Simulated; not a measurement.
All-electron atom: Se4+ in [Ar] 3d10 4s2.

All-electron calculation, scalar-relativistic Kohn-Sham, r2SCAN, spin-unpolarised, spherical densities, finite nucleus; meta-GGA in the generalised Kohn-Sham scheme; Fermi nuclear charge, rms radius 4.14 fm. Program: a radial shooting solver on a logarithmic mesh with Libxc functionals.

Energy parts (eV):
| part | energy |
|---|---|
| total | -66028.646 |
| kinetic | 67383.737 |
| electron-nucleus | -157634.949 |
| Hartree | 26583.122 |
| exchange-correlation | -2360.557 |

Orbitals (lengths in bohr, moments of r in powers of bohr; <r^-3> diverges for s and p1/2; r(max) is where P^2 peaks):
1s: occ. 2; eigenvalue (eV) -12591.44; r(max) 0.02880
2s: occ. 2; eigenvalue (eV) -1672.655; r(max) 0.1643
2p: occ. 6; eigenvalue (eV) -1475.446; r(max) 0.1318; <r^-3> 1228
3s: occ. 2; eigenvalue (eV) -270.8448; r(max) 0.5014
3p: occ. 6; eigenvalue (eV) -208.3390; r(max) 0.5000; <r^-3> 174.3
3d: occ. 10; eigenvalue (eV) -105.4943; r(max) 0.4540; <r^-3> 20.11
4s: occ. 2; eigenvalue (eV) -62.0160; r(max) 1.426

The highest occupied level is 4s at -62.016 eV. For comparison, the ionisation energy in NIST's Atomic Spectra Database is 68.3 eV (semi-empirical). In exact Kohn-Sham theory the highest level is minus the ionisation energy, but local and semilocal functionals leave it too shallow, through self-interaction and a potential that decays too fast; potentials with the right tail come closer. The electron density at the nucleus is 4.027e+04 e/bohr^3 (large components only). The density falls to 0.001 e/bohr^3 at r = 2.93 bohr. Summed over all electrons, <r^2> = 14.02 bohr^2, which gives a Langevin (diamagnetic) susceptibility term of -11.1 x 10^-6 cm^3/mol.

Run time: the run behind this took 0.06 s of wall time on one thread (processor not recorded).
